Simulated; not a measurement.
Nd3+, 57 electrons, occupied as [Xe] 4f3.

Calculated with a radial shooting solver on a logarithmic mesh with Libxc functionals: scalar-relativistic Kohn-Sham, RPBE, spin-polarised, spherical densities, finite nucleus; open shells are filled with parallel spins first (spin-orbit coupling, left out, can overturn this in heavy ions); Fermi nuclear charge, rms radius 4.9123 fm.

Energy parts (eV):
part                      energy
total                 -261841.08
kinetic                278661.01
electron-nucleus      -634202.38
Hartree                 99731.60
exchange-correlation    -6031.31

Orbitals (lengths in bohr, moments of r in powers of bohr):
| orbital | occ. | eigenvalue (eV) | <r^2> |
|---|---|---|---|
| 1s up | 1 | -43429.66 | 0.0007599 |
| 1s down | 1 | -43429.66 | 0.0007599 |
| 2s up | 1 | -7050.321 | 0.01203 |
| 2s down | 1 | -7050.314 | 0.01203 |
| 2p up | 3 | -6305.490 | 0.009625 |
| 2p down | 3 | -6305.487 | 0.009625 |
| 3s up | 1 | -1554.687 | 0.08105 |
| 3s down | 1 | -1553.783 | 0.08098 |
| 3p up | 3 | -1319.779 | 0.08110 |
| 3p down | 3 | -1318.877 | 0.08102 |
| 3d up | 5 | -993.9062 | 0.06885 |
| 3d down | 5 | -993.2124 | 0.06874 |
| 4s up | 1 | -334.8166 | 0.4148 |
| 4s down | 1 | -332.3917 | 0.4145 |
| 4p up | 3 | -257.7458 | 0.4680 |
| 4p down | 3 | -255.3054 | 0.4677 |
| 4d up | 5 | -148.1286 | 0.5731 |
| 4d down | 5 | -145.6660 | 0.5735 |
| 4f up | 3 | -31.6402 | 1.192 |
| 4f down | 0 | -29.4212 | 1.260 |
| 5s up | 1 | -68.0225 | 2.294 |
| 5s down | 1 | -66.5775 | 2.334 |
| 5p up | 3 | -48.4864 | 3.018 |
| 5p down | 3 | -47.4077 | 3.084 |
| 5d up | 0 | -24.3277 | 5.849 |
| 5d down | 0 | -23.8143 | 6.025 |
| 6s up | 0 | -21.5632 | 11.89 |
| 6s down | 0 | -21.2809 | 12.08 |

The highest occupied level is 4f up at -31.640 eV. Spin moment in Bohr magnetons: 3. The electron density at the nucleus is 4.727e+05 e/bohr^3 (large components only). The spin density at the nucleus is 0.856 e/bohr^3 (1s 0.007, 2s -0.200, 3s -5.206, 4s -0.024, 5s 6.279). Summed over all electrons, <r^2> = 37.30 bohr^2, which gives a Langevin (diamagnetic) susceptibility term of -29.5 x 10^-6 cm^3/mol. For comparison, the ionisation energy in NIST's Atomic Spectra Database is 40.60 eV (semi-empirical). In exact Kohn-Sham theory the highest level is minus the ionisation energy, but local and semilocal functionals leave it too shallow, through self-interaction and a potential that decays too fast; potentials with the right tail come closer.

Run on one thread of a shared host, so times are rough (Arm Neoverse V1): 0.26 s of CPU time, 0.26 s wall, 15 iterations on 2259 mesh points.
